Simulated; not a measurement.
Results of a calculation; reference values are marked as such.
Ru3+, configuration [Ar] 3d10 4s2 4p5.5 4d5.5 (fractional occupations, a model configuration).

Code: a radial shooting solver on a logarithmic mesh with Libxc functionals. Model: Dirac Kohn-Sham, PBE, spin-unpolarised, spherical densities, finite nucleus; open shells are shared between the two j in proportion to 2j + 1; Fermi nuclear charge, rms radius 4.4809 fm.

Energy parts (Ry):
part                        energy
total                  -9057.20698
kinetic                 9425.04777
electron-nucleus      -21802.41661
Hartree                 3585.18232
exchange-correlation    -265.02047

Orbitals (lengths in bohr, moments of r in powers of bohr; r(90%) holds 90 % of the orbital's charge):
\begin{tabular}{lrrrrr}
orbital & occ. & eigenvalue (Ry) & <r^4> & <r> & r(90%) \\ \hline
1s1/2 & 2 & -1614.242 & 5.909e-06 & 0.03344 & 0.0599 \\
2s1/2 & 2 & -234.3824 & 0.001074 & 0.1453 & 0.225 \\
2p1/2 & 2 & -216.7845 & 0.0007078 & 0.1236 & 0.202 \\
2p3/2 & 4 & -207.1610 & 0.0008015 & 0.1284 & 0.209 \\
3s1/2 & 2 & -43.51147 & 0.05307 & 0.4024 & 0.594 \\
3p1/2 & 2 & -36.68315 & 0.05389 & 0.3955 & 0.597 \\
3p3/2 & 4 & -35.04963 & 0.05964 & 0.4062 & 0.613 \\
3d3/2 & 4 & -22.96473 & 0.05829 & 0.3819 & 0.608 \\
3d5/2 & 6 & -22.64638 & 0.06022 & 0.3854 & 0.613 \\
4s1/2 & 2 & -8.22280 & 1.981 & 1.009 & 1.46 \\
4p1/2 & 1.83333 & -6.16478 & 2.823 & 1.087 & 1.60 \\
4p3/2 & 3.66667 & -5.90644 & 3.125 & 1.115 & 1.64 \\
4d3/2 & 2.2 & -2.80453 & 9.959 & 1.421 & 2.20 \\
4d5/2 & 3.3 & -2.77348 & 10.30 & 1.434 & 2.22 \\
\end{tabular}

The highest occupied level is 4d5/2 at -37.735 eV. The density falls to 0.001 e/bohr^3 at r = 3.24 bohr.

Timing: the calculation behind this took 0.1 s of wall time on one thread (processor not recorded).
